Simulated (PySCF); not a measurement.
Species: C4H6AlCl.
Numbering: `[CH3:1][C:2]#[C:3][Al:4]([CH3:5])[Cl:6]` (hydrogens: H7, H8, H9 on C1; H10, H11, H12 on C5)

Method: PBE0-D3(BJ)/def2-SVP geometry optimisation, gas phase (PySCF); density fitting, grid level 1; the optimiser is geomeTRIC in internal coordinates, started from a GFN2-xTB structure with every atom displaced at random (about 0.01 Å).

Step 0: E = -23345.0532 eV
```
atom  x, y, z in Å  |  force x, y, z in eV/Å
C1      3.0853   -0.3090    0.1782   -1.348   1.995  -0.226
C2      1.6583    0.0641    0.2644    0.222  -0.277   0.003
C3      0.4670    0.3543    0.3361    0.562  -0.049  -0.023
Al4    -1.3476    0.8636    0.4373   -0.738  -1.904  -0.063
C5     -2.8614   -0.4791    0.4655    0.572   1.155   0.996
Cl6    -1.7895    2.8588    0.4909   -0.251   1.213   0.046
H7      3.3528   -0.4324   -0.8695    0.262  -0.107  -0.343
H8      3.2718   -1.2001    0.7182    0.345  -1.335   0.733
H9      3.6783    0.5179    0.6130    0.087  -0.244  -0.139
H10    -2.9529   -1.0017   -0.4680   -0.019  -0.454  -0.952
H11    -3.8415   -0.0202    0.6943    0.199   0.049  -0.081
H12    -2.6820   -1.2440    1.2369    0.107  -0.043   0.049
```

Step 1: E = -23345.2113 eV
```
atom  x, y, z in Å  |  force x, y, z in eV/Å
C1      3.0108   -0.3199    0.1789   -0.186  -0.051   0.128
C2      1.6176    0.0854    0.2750    0.038  -0.039  -0.014
C3      0.4447    0.4297    0.3475    0.086   0.046   0.001
Al4    -1.3858    0.9048    0.4419   -0.148  -0.421  -0.032
C5     -2.7725   -0.4759    0.4709    0.041   0.169  -0.015
Cl6    -1.8829    2.9478    0.4968   -0.043   0.087   0.006
H7      3.2922   -0.4738   -0.8738    0.042  -0.051   0.000
H8      3.1906   -1.2578    0.7364   -0.010   0.114  -0.127
H9      3.6673    0.4561    0.5970    0.073   0.036   0.013
H10    -2.8255   -1.0107   -0.4959    0.054   0.079   0.067
H11    -3.7759   -0.0779    0.6863    0.003   0.027  -0.021
H12    -2.5421   -1.2358    1.2363    0.049   0.006  -0.007
```

**Question.** Estimate the geometry and energy of step 2. (The exact step hangs on the optimiser's Hessian estimate; all steps are aligned on step 1, rigid shifts and turns removed.)

**Answer.** E = -23345.2198 eV, largest force 0.085 eV/Å
```
atom  x, y, z in Å  |  force x, y, z in eV/Å
C1      3.0232   -0.3093    0.1799   -0.039   0.031   0.041
C2      1.6276    0.0785    0.2720    0.018  -0.009  -0.011
C3      0.4512    0.4091    0.3439   -0.011  -0.002  -0.001
Al4    -1.3864    0.8617    0.4391    0.057  -0.050  -0.013
C5     -2.7925   -0.4675    0.4744   -0.055  -0.027   0.039
Cl6    -1.8769    2.9095    0.4961   -0.028   0.080   0.002
H7      3.3133   -0.4666   -0.8705    0.014  -0.015  -0.003
H8      3.2116   -1.2443    0.7308    0.006   0.003  -0.020
H9      3.6776    0.4715    0.5984    0.004  -0.007  -0.007
H10    -2.8511   -0.9952   -0.4927    0.013   0.000   0.000
H11    -3.7858   -0.0433    0.6875    0.025   0.010  -0.011
H12    -2.5732   -1.2322    1.2384   -0.003  -0.012  -0.015
```

The energy changes by -0.0085 eV. The first-order estimate −F·Δx gives -0.0161 eV and the mean of the old and new forces, exact on a quadratic surface, -0.0082 eV. The step makes an angle of 74° with the force vector and moves no atom by more than 0.043 Å.

The cost below is that of the whole optimisation. Time: 26 s of wall time; peak memory 0.51 GiB. Hardware: Arm Neoverse V2, one thread, shared host with 96 logical CPUs at a one-minute load of 60.
